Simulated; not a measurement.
Someone proposes this structure and relaxes it. [boron monoxide dimer]+ (intended: bonds O1–B2, B2–B3, B3–O4), every atom displaced at random, sigma 0.20 A.

```xyz
4

O     -1.9727    -0.3102    -0.3925
B     -0.8380     0.3151    -0.0013
B      0.8256     0.0359     0.2005
O      1.9850    -0.0408     0.1933
```
Charge +1, spin multiplicity 2.

Method: r2SCAN0/def2-TZVP, unrestricted.

After 7 energy evaluations the energy has fallen by 15.5 kcal/mol and the intended bonds are there. The end point (D∞h): minimum.

Final geometry:
Distances (Å): O1–B2 1.233, B2–B3 1.626, B3–O4 1.233; angles (°): O1–B2–B3 180.0, B2–B3–O4 180.0.

This linear structure has bending modes that are not degenerate, as happens for one component of a Π or Δ state; one real determinant describes such a state only in part. <S²> is 0.86 against 0.75 for a pure state. The multiplicity was held at 2; other spin states were not compared, and one may lie lower. Bonds are judged by distance (1.2 times the sum of covalent radii, 1.32 for bridging hydrogen, 1.5 where pieces are held stiffly; atoms across a flat four-ring of two O, N, S or halogen bridges, and doubly bridged s-block atoms, are not joined).
